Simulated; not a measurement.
Correlation energies from several functionals, in hartree. Species: Rg [Rn] 5f14 6d10 7s1; Mc [Rn] 5f14 6d10 7s2 7p3; Mo [Kr] 4d5 5s1; As [Ar] 3d10 4s2 4p3; Si4+ [Ne]. Calculated with a radial shooting solver on a logarithmic mesh with Libxc functionals: non-relativistic Kohn-Sham, PBE, spin-polarised, spherical densities, point nucleus. Every spin shell is full or empty, so the densities are truly spherical. Functionals are evaluated on that one density, not self-consistently.

[
 {"functional": "PW92", "Rg": "-12.087", "Mc": "-12.518", "Mo": "-3.8153", "As": "-2.9270", "Si4+": "-0.87683"},
 {"functional": "VWN5", "Rg": "-12.133", "Mc": "-12.566", "Mo": "-3.8329", "As": "-2.9411", "Si4+": "-0.88135"},
 {"functional": "PZ", "Rg": "-12.103", "Mc": "-12.535", "Mo": "-3.8080", "As": "-2.9214", "Si4+": "-0.87417"},
 {"functional": "Wigner", "Rg": "-6.0209", "Mc": "-6.1785", "Mo": "-2.0736", "As": "-1.6709", "Si4+": "-0.53533"},
 {"functional": "Chachiyo", "Rg": "-11.967", "Mc": "-12.395", "Mo": "-3.7593", "As": "-2.8820", "Si4+": "-0.86204"},
 {"functional": "PBE", "Rg": "-7.3495", "Mc": "-7.6186", "Mo": "-2.0813", "As": "-1.5581", "Si4+": "-0.38983"},
 {"functional": "LYP", "Rg": "-6.1981", "Mc": "-6.3906", "Mo": "-2.0000", "As": "-1.5567", "Si4+": "-0.42900"},
 {"functional": "P86", "Rg": "-8.2115", "Mc": "-8.5161", "Mo": "-2.3625", "As": "-1.7725", "Si4+": "-0.44425"},
 {"functional": "PW91", "Rg": "-7.8488", "Mc": "-8.1368", "Mo": "-2.2553", "As": "-1.6918", "Si4+": "-0.43356"},
 {"functional": "AM05", "Rg": "-11.469", "Mc": "-11.885", "Mo": "-3.5428", "As": "-2.7020", "Si4+": "-0.79173"},
 {"functional": "revTPSS", "Rg": "-7.3933", "Mc": "-7.6634", "Mo": "-2.1056", "As": "-1.5859", "Si4+": "-0.40204"},
 {"functional": "SCAN", "Rg": "-7.4014", "Mc": "-7.6690", "Mo": "-2.0866", "As": "-1.5690", "Si4+": "-0.37849"},
 {"functional": "r2SCAN", "Rg": "-7.4001", "Mc": "-7.6711", "Mo": "-2.1040", "As": "-1.5802", "Si4+": "-0.38205"},
 {"functional": "B95", "Rg": "-9.1889", "Mc": "-9.5406", "Mo": "-2.5043", "As": "-1.8590", "Si4+": "-0.46968"},
 {"functional": "Tao-Mo", "Rg": "-7.2214", "Mc": "-7.4853", "Mo": "-1.9983", "As": "-1.4861", "Si4+": "-0.35367"}
]

Timing: 5 timed runs behind this needed 0.15 to 0.55 s of wall time each (median 0.29 s), on one thread (processor not recorded).
